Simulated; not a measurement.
Geometry optimisation, RKS B3LYP-D4/6-31G.

input.yaml

```yaml
crystal:
  periodic: [false, false, false]
  atoms:
    - { symbol: B, position_ang: [-0.1652, -1.8324, -0.8407] }
    - { symbol: C, position_ang: [-0.1848, -0.4632, 0.021] }
    - { symbol: B, position_ang: [0.9116, -0.641, 1.1282] }
    - { symbol: F, position_ang: [-1.35, -0.3085, 0.6233] }
    - { symbol: O, position_ang: [0.1331, 0.6155, -0.8579] }
    - { symbol: C, position_ang: [-0.49307, 0.43575, -2.14256] }
    - { symbol: H, position_ang: [-1.1672, -2.4433, -0.8989] }
    - { symbol: H, position_ang: [0.7731, -2.0944, -1.4866] }
    - { symbol: H, position_ang: [0.8491, -1.4808, 1.9942] }
    - { symbol: H, position_ang: [1.8753, 0.0886, 1.2043] }
    - { symbol: H, position_ang: [0.00972, -0.39302, -2.7018] }
    - { symbol: H, position_ang: [-0.40678, 1.37943, -2.70388] }
    - { symbol: H, position_ang: [-1.55083, 0.19114, -2.09056] }
basis:
  gaussian: { orbitals: "6-31G" }
hamiltonian:
  xc: b3lyp
  dispersion: d4
relax:
  f_tol: 0.015
  max_steps: 40
output:
  orbitals: {}
```

Command:

```bash
$ dft run input.yaml --threads 1 --pin off --max-ram 2048MiB --backend cpu --events-out ev --progress --plain --runs-dir out
```

Question: Where does it end, and by what steps?

Answer: The run ended unconverged. Limits of this set-up: no polarisation functions. After 39 steps the energy has fallen by 2.231 eV; H9 moved furthest, 1.99 Å. Parted: C2–F4, B3–H9. Joined: B1–H9, B3–F4.

```csv
step,energy less start (eV),largest force component (eV/Å),accepted
0,0.0000,5.012,yes
2,-0.5811,0.764,yes
4,-0.6421,0.189,yes
6,-0.6554,0.517,yes
8,-0.7823,0.430,yes
10,-0.8841,0.724,yes
12,-1.1262,1.133,yes
14,-1.2355,1.323,yes
16,-1.2992,0.439,yes
18,-1.3850,0.760,yes
20,-1.5611,0.562,yes
22,-1.9789,0.970,yes
24,-2.1115,0.306,yes
26,-2.1218,0.212,yes
28,-2.1275,0.077,yes
30,-2.1347,0.185,yes
32,-2.1546,0.310,yes
34,-2.1283,1.054,no
36,-2.2212,0.143,yes
38,-2.2258,0.143,yes
39,-2.2306,0.150,yes
```

```xyz
13
Properties=species:S:1:pos:R:3
B 0.026 -1.897 -0.522
C 0.054 -0.389 -0.164
B 0.476 -0.109 1.314
F -0.488 0.153 2.252
O -0.197 0.646 -0.947
C -0.569 0.432 -2.369
H -0.930 -2.201 -1.213
H 1.055 -2.007 -1.203
H 0.168 -2.573 0.476
H 1.606 -0.200 1.674
H -0.031 -0.434 -2.764
H -0.285 1.360 -2.871
H -1.651 0.271 -2.414
```

Time of the run: 95 s on 1 thread of AMD EPYC 9R45 96-Core Processor (Zen 5), with other jobs on the host, peak memory 0.18 GiB.
